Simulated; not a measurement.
Reactions of `[F][Sn]([SH])([Cl])[Cl]`.

Isolated molecules relaxed with PBE0-D4/def2-TZVP; ΔE leaves out vibrations. CCSD(T)/CBS is the MP2 limit (def2-TZVPP, def2-QZVPP) plus CCSD(T) − MP2 in def2-TZVPP, frozen cores. This one scheme is used for every species. Functionals use def2-TZVPP. B3LYP here is the variant with VWN-RPA as its local correlation; programs differ in this. Elements past krypton have def2 core potentials. For Br, Sn outer-core shells are correlated without core-valence functions, which leaves a few kJ/mol of doubt a bond. Scalar relativity is left out up to krypton. One conformer a species, not always the lowest.

```csv
reaction,ωB97M-V (kJ/mol),B2PLYP (kJ/mol),B3LYP-D4 (kJ/mol)
`[F][Sn]([SH])([Cl])[Cl]` + H–F → `[F][Sn]([F])([Cl])[Cl]` + H₂S,20,18,22
`[F][Sn]([SH])([Cl])[Cl]` + HCl → `[F][Sn]([Cl])([Cl])[Cl]` + H₂S,-16,-16,-14
`[F][Sn]([SH])([Cl])[Cl]` + H₂ → `[SH][SnH]([Cl])[Cl]` + H–F,31,32,34
`[F][Sn]([SH])([Cl])[Cl]` + HCl → `[SH][Sn]([Cl])([Cl])[Cl]` + H–F,-32,-30,-33
`[F][Sn]([SH])([Cl])[Cl]` → Cl₂ + `[F][Sn][SH]`,300,284,274
`[F][Sn]([SH])([Cl])[Cl]` + `BB(C)C` → `[F][SnH]([SH])[Cl]` + `BB(C)CCl`,140,145,143
`[F][Sn]([SH])([Cl])[Cl]` + `C#N` → `N#[C][Sn]([F])([Cl])[Cl]` + H₂S,65,64,70
`[F][Sn]([SH])([Cl])[Cl]` + `C=[CH][SnH2][CH3]` → `[SH][SnH]([Cl])[Cl]` + `[CH3][SnH2]/[CH]=C\F`,100,107,103
`[F][Sn]([SH])([Cl])[Cl]` + HBr → `[F][Sn]([Cl])([Cl])[Br]` + H₂S,-30,-31,-30
`[F][Sn]([SH])([Cl])[Cl]` + `OB(S)Cl` → `[F][Sn]([Cl])([Cl])[Cl]` + `OB(S)S`,12,12,12
```

(1) Give the CCSD(T)/CBS values in the same order. (Estimate.)

Largest T1 diagnostic: 0.016, for `[F][Sn][SH]`.

Results:

(1) Computed: 26, -14, 29, -37, 308, 145, 64, 114, -32, 11 kJ/mol.

Wall times of runs on species here (2 to 12 atoms): PBE0-D4/def2-TZVPP single point (22 runs), 0.05 to 12 s each on 2 to 4 threads; PBE0-D4/def2-TZVP vibrational analysis (20 runs), 0.15 s to 3.1 min each on 2 to 4 threads, plus one NVIDIA H100 GPU for one of the runs. They ran on various AMD EPYC, Arm Neoverse and Intel Xeon processors (where recorded). Some hosts and some GPUs were shared, so the times are rough. The program was a development build.
